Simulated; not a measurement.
`C[Si](N)(O)Br` + NH₃ → `N[Si](N)(O)Br` + CH₄  (ligand exchange at the Si–C bond)

Calculated with an electronic-structure code (gas phase, PBE0-D4/def2-TZVP geometries, no zero-point term in ΔE). CCSD(T)/CBS adds triple-zeta CCSD(T) − MP2 to the extrapolated MP2 energy (def2 sets, frozen cores). This one scheme is used for every species. DFT in def2-TZVPP. B3LYP here is the variant with VWN-RPA as its local correlation; programs differ in this. For Br outer-core shells are correlated without core-valence functions, which leaves a few kJ/mol of doubt a bond. Scalar relativity is left out up to krypton. Each species was taken in one conformer, which may not be the lowest.

| level | ΔE (kJ/mol) | difference from CCSD(T)/CBS |
| --- | --- | --- |
| PBE-D4 | -63.2 | 5.4 |
| PBE0-D4 | -66.1 | 2.5 |
| PBE | -63.3 | 5.3 |
| r2SCAN | -70.1 | -1.5 |
| B3LYP | -71.5 | -2.9 |
| HF/def2-TZVPP | -79.1 | -10.5 |
| MP2/def2-TZVPP | -70.6 | -2.0 |
| MP2/def2-QZVPP | -70.5 | -1.9 |
| HF/CBS(def2) | -79.3 | -10.7 |
| MP2/CBS(def2) | -70.2 | -1.6 |
| CCSD(T)/CBS | -68.6 | 0 |

Largest T1 diagnostic among the species: 0.009.

In def2-TZVPP, CCSD(T) changes the Hartree–Fock value by +10.2 kJ/mol (the triples alone add +1.3 kJ/mol) and MP2 changes it by +8.5 kJ/mol. From PBE to PBE0 (25 % exact exchange), in def2-TZVPP and without D4, ΔE moves by −3.1 kJ/mol.

CCSD(T)/CBS has its own doubt, a few kJ/mol and more with outer-core shells, so smaller differences from it don't rank the levels.

Wall-clock times of runs on species here (4 to 11 atoms): PBE-D4/def2-TZVPP single point (4 runs), 0.3 to 5 s each on 2 to 4 threads; MP2/def2-QZVPP single point (2 runs), 3.9 to 23 s each on 2 to 4 threads, plus one NVIDIA H100 GPU for one of the runs. The processor was AMD EPYC 7R13 (where recorded). Some hosts and some GPUs were shared, and the program was a development build.
